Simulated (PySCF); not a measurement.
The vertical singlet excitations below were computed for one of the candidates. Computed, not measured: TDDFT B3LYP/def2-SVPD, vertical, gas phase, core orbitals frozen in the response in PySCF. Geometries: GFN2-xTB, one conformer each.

| state | λ (nm) | f |
| --- | --- | --- |
| S1 | 248.6 | 0.014 |
| S2 | 222.1 | 0.0049 |
| S3 | 219.2 | 0.015 |
| S4 | 212.2 | 0.012 |
| S5 | 200.8 | 0.0039 |
| S6 | 197.2 | 0.0066 |
| S7 | 194.7 | 0.0010 |
| S8 | 192.9 | 0.023 |

Triplets computed (Tamm–Dancoff): 4.47, 4.91, 5.43 eV.

Orbital energies (eV): HOMO-3 -8.78, HOMO-2 -7.60, HOMO-1 -7.08, HOMO -6.32, LUMO -0.37, LUMO+1 0.18, LUMO+2 0.25.

**Question.** Which candidate is it?
A. `C=CCN(C)[SiH2]S`
B. `CSCOC(=S)O[SiH3]`
C. `F[C@@H]1C[SiH2][Si@@](F)(S)C1`

**Answer.** A. Its S1 lies at 4.99 eV; the nearest of the others has S1 at 5.28 eV. S1 is HOMO→LUMO (98%). Löwdin shares by element: HOMO nitrogen 52%, carbon 14% or more, silicon 8% (atoms not listed hold the other 26%); LUMO carbon 40% or more, sulfur 12%, silicon 9% (atoms not listed hold the other 39%). At the same level the other candidates give, for their lowest levels:
- `CSCOC(=S)O[SiH3]`: 328 nm (f 0.000); 254 nm (f 0.001); 239 nm (f 0.016); 225 nm (f 0.004); 218 nm (f 0.127); T1 3.47 eV; HOMO -6.39, LUMO -1.25 eV
- `F[C@@H]1C[SiH2][Si@@](F)(S)C1`: 235 nm (f 0.021); 217 nm (f 0.031); 206 nm (f 0.007); 196 nm (f 0.093); 196 nm (f 0.013); T1 4.85 eV; HOMO -7.10, LUMO -0.87 eV

The values belong to the conformer `[CH2:1]=[CH:2][CH2:3][N:4]([CH3:5])[SiH2:6][SH:7]`: C1–C2–C3–N4 -119°, C2–C3–N4–C5 -84°, C3–N4–Si6–S7 -23°, H–S7–Si6–N4 -54°.

Run times: 3 timed runs behind this (TDDFT B3LYP/def2-SVPD; inputs of 16 to 18 atoms) needed 59 s to 2.2 min of wall time each, on one thread of various Arm Neoverse and Intel Xeon processors. The hosts were shared with other jobs.
